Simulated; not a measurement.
Reactions of `CC(Cl)BCl`.

Gas-phase electronic energies from the program, PBE0-D4/def2-TZVP geometries. CCSD(T)/CBS is the MP2 limit (def2-TZVPP, def2-QZVPP) plus CCSD(T) − MP2 in def2-TZVPP, frozen cores. This one scheme is used for every species. Functionals use def2-TZVPP. For Ge outer-core shells are correlated without core-valence functions, which leaves a few kJ/mol of doubt a bond. Scalar relativity is left out up to krypton. Each species was taken in one conformer, which may not be the lowest. Close contacts that the SMILES don't draw, and that count in the energies: B···Cl 2.43 Å in `CC(Cl)BCl`; Cl···B 2.13 Å in `BC(C)Cl`; Cl···B 2.30 Å in `CBC(C)Cl`.

```tsv
reaction	PBE-D4 (kJ/mol)	CCSD/CBS(def2) (kJ/mol)	r2SCAN-D4 (kJ/mol)
`CC(Cl)BCl` + H₂ → `BC(C)Cl` + HCl	70	67	73
`CC(Cl)BCl` + `OCS` → `SCOBCl` + `CCCl`	-137	-145	-144
`CC(Cl)BCl` + `C1C[SiH2]1` → `ClBC1C[SiH2]1` + `CCCl`	-54	-56	-55
`CC(Cl)BCl` + `CCS(C)(=O)=O` → `CCS(=O)(=O)CC` + `ClBCCl`	8	6	9
`CC(Cl)BCl` + `[CH3][GeH]([Cl])[C]#N` → `CBC(C)Cl` + `N#[C][GeH]([Cl])[Cl]`	25	30	24
`CC(Cl)BCl` + H₂S → `CC(Cl)BS` + HCl	3	6	6
`CC(Cl)BCl` + SiH₄ → `CC([SiH3])BCl` + HCl	-57	-64	-59
`CC(Cl)BCl` + `[AlH2][NH][SiH3]` → `[SiH3][NH][AlH][BH]Cl` + `CCCl`	31	30	37
```

Task: Give the CCSD(T)/CBS values in the same order. (Estimate.)

Result: the program gave: 70, -143, -57, 7, 30, 5, -63, 32 kJ/mol.

Largest T1 diagnostic: 0.014, for `CCS(C)(=O)=O`.

Wall-clock times of runs on species here (2 to 17 atoms): PBE-D4/def2-TZVPP single point (21 runs), 0.1 to 6.5 s each on 2 to 4 threads, plus one NVIDIA H100 GPU for 2 of the runs; PBE0-D4/def2-TZVP vibrational analysis (14 runs), 0.15 s to 4.3 min each on 2 to 4 threads. They ran on various AMD EPYC, Arm Neoverse and Intel Xeon processors (where recorded). Some hosts and some GPUs were shared, so the times are rough. The program was a development build.
